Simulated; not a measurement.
Program: an electronic-structure code. Geometries: PBE0-D4/def2-TZVP. ΔE: electronic, gas phase. CCSD(T)/CBS is the MP2 limit (def2-TZVPP, def2-QZVPP) plus CCSD(T) − MP2 in def2-TZVPP, frozen cores. DFT in def2-TZVPP. B3LYP here is the variant with VWN-RPA as its local correlation; programs differ in this. Each species was taken in one conformer, which may not be the lowest.

`[CH3][Al]([AlH2])[SiH3]` + `BSC=C` → `C=[CH][Al]([CH3])[SiH3]` + `B[S][AlH2]`  (redistribution)

`[CH3][Al]([AlH2])[SiH3]`:

Z-matrix (Å, degrees):
```
C
Al 1 1.964
H 1 1.096 2 109.9
H 1 1.092 2 114.5 3 121.8
H 1 1.096 2 109.8 3 -116.4
Al 2 2.593 1 124.6 3 -121.8
Si 2 2.472 1 116.9 3 57.7
H 6 1.597 2 122.0 1 -90.3
H 6 1.597 2 122.2 1 91.2
H 7 1.493 2 114.8 1 8.0
H 7 1.494 2 111.4 1 129.9
H 7 1.495 2 110.2 1 -112.7
```

`BSC=C`:

```xyz
9

B    -0.665   -1.991    0.195
S    -1.120   -0.342   -0.202
C     0.360    0.587   -0.022
C     0.407    1.894   -0.235
H     0.456   -2.258    0.502
H    -1.537   -2.801    0.136
H     1.233    0.015    0.275
H    -0.469    2.459   -0.532
H     1.336    2.437   -0.116
```

`C=[CH][Al]([CH3])[SiH3]`:

Z-matrix (Å, degrees):
```
C
Al 1 1.954
H 1 1.092 2 113.5
H 1 1.096 2 110.5 3 121.2
H 1 1.096 2 110.6 3 -121.3
C 2 1.945 1 120.8 3 179.4
Si 2 2.465 1 123.1 3 -0.6
C 6 1.336 2 120.7 1 -180.0
H 6 1.091 2 122.9 1 0.0
H 7 1.494 2 112.0 1 -120.6
H 7 1.494 2 111.9 1 120.3
H 7 1.492 2 112.8 1 -0.1
H 8 1.089 6 123.1 2 180.0
H 8 1.089 6 121.8 2 0.0
```

`B[S][AlH2]`:

Cartesian coordinates in Å:
```
B -0.221 1.423 0.557
S -1.249 0.322 -0.404
Al 0.126 -1.392 -0.584
H 0.879 1.110 0.900
H -0.680 2.487 0.842
H 1.553 -1.312 0.084
H -0.409 -2.639 -1.394
```

(1) Is it downhill or uphill in electronic energy at CCSD(T)/CBS, and by how much? (Best estimate.)

(2) What do these levels give: PBE-D4, B3LYP-D4, ωB97X-V, B2PLYP, r2SCAN, PBE0, HF/def2-TZVPP, MP2/def2-TZVPP, CCSD(T)/def2-TZVPP, SCS-MP2/def2-QZVPP, HF/CBS(def2), CCSD/CBS(def2)? (An estimate is asked.)

Largest T1 diagnostic among the species: 0.014.

Answers

(1) The program gave: Downhill: ΔE = -1.49 eV.

(2) Computed: PBE-D4 -1.22, B3LYP-D4 -1.43, ωB97X-V -1.45, B2PLYP -1.48, r2SCAN -1.40, PBE0 -1.29, HF/def2-TZVPP -1.58, MP2/def2-TZVPP -1.59, CCSD(T)/def2-TZVPP -1.47, SCS-MP2/def2-QZVPP -1.57, HF/CBS(def2) -1.58, CCSD/CBS(def2) -1.51 eV.

From PBE to PBE0 (25 % exact exchange), in def2-TZVPP and without D4, ΔE moves by −0.10 eV. The D4 term adds −0.03 eV with B3LYP and −0.02 eV with PBE0; it sums over pairs of atoms, weighted by their polarisabilities, and B3LYP, whose exchange is more repulsive, gets the larger term.

Wall times of runs on species here (7 to 14 atoms): PBE-D4/def2-TZVPP single point (4 runs), 1.9 to 3.4 s each on 2 to 4 threads; PBE0-D4/def2-TZVPP single point (4 runs), 2.1 to 4.2 s each on 2 to 4 threads; wB97X-V/def2-TZVPP single point (4 runs), 6 to 11 s each on 2 to 4 threads; MP2/def2-QZVPP single point (4 runs), 9.5 to 35 s each on 2 to 4 threads; CCSD(T)/def2-TZVPP single point (4 runs), 16 s to 13 min each on 2 to 4 threads; PBE0-D4/def2-TZVP vibrational analysis (2 runs), 59 s to 1.8 min each on 2 threads. They ran on AMD EPYC 7B13 or Arm Neoverse V1. The hosts were shared, and the program was a development build.
